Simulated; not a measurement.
Calculated with an electronic-structure code (gas phase, PBE0-D4/def2-TZVP geometries, no zero-point term in ΔE). CCSD(T)/CBS adds triple-zeta CCSD(T) − MP2 to the extrapolated MP2 energy (def2 sets, frozen cores). This one scheme is used for every species. Each species was taken in one conformer, which may not be the lowest. Close contacts that the SMILES don't draw, and that count in the energies: Cl···Al 2.60 Å in `[CH3][Al]([OH])[CH2]Cl`.

Reaction (formal exchange of groups at the Al–O bond): `[CH3][Al-]1([OH])[O]C=CC=[O+]1` + `CCl` → `[CH3][Al]([OH])[CH2]Cl` + `O=C/C=C\O`

```tsv
species	HF/CBS(def2) energy (Eh)
`[CH3][Al-]1([OH])[O]C=CC=[O+]1`	-622.40988
`CCl`	-499.15803
`[CH3][Al]([OH])[CH2]Cl`	-855.69807
`O=C/C=C\O`	-265.75713
```

Q: Work out ΔE.

A: ΔE = (-855.69807) + (-265.75713) − (-622.40988) − (-499.15803) = 0.11271 Eh = +295.9 kJ/mol. CCSD(T)/CBS gives +254.3 kJ/mol.

Largest T1 diagnostic among the species: 0.018.

From PBE to PBE0 (25 % exact exchange), in def2-TZVPP and without D4, ΔE moves by +16.9 kJ/mol. The D4 term adds +6.2 kJ/mol with B3LYP and +3.6 kJ/mol with PBE0; it sums over pairs of atoms, weighted by their polarisabilities, and B3LYP, whose exchange is more repulsive, gets the larger term. In def2-TZVPP, CCSD(T) changes the Hartree–Fock value by −39.6 kJ/mol (the triples alone add −6.7 kJ/mol) and MP2 changes it by −40.4 kJ/mol.

B3LYP here is the variant with VWN-RPA as its local correlation; programs differ in this.

Wall-clock times of runs on species here (5 to 15 atoms): PBE0-D4/def2-TZVPP single point (4 runs), 1.3 to 13 s each on 2 to 4 threads, plus one NVIDIA H100 GPU for one of the runs; PBE0-D4/def2-TZVP vibrational analysis (3 runs), 16 s to 3.4 min each on 2 threads, plus one NVIDIA H100 GPU for one of the runs. They ran on AMD EPYC 7R13 or Intel Xeon Platinum 8488C (where recorded). Some hosts and some GPUs were shared, so the times are rough. The program was a development build.
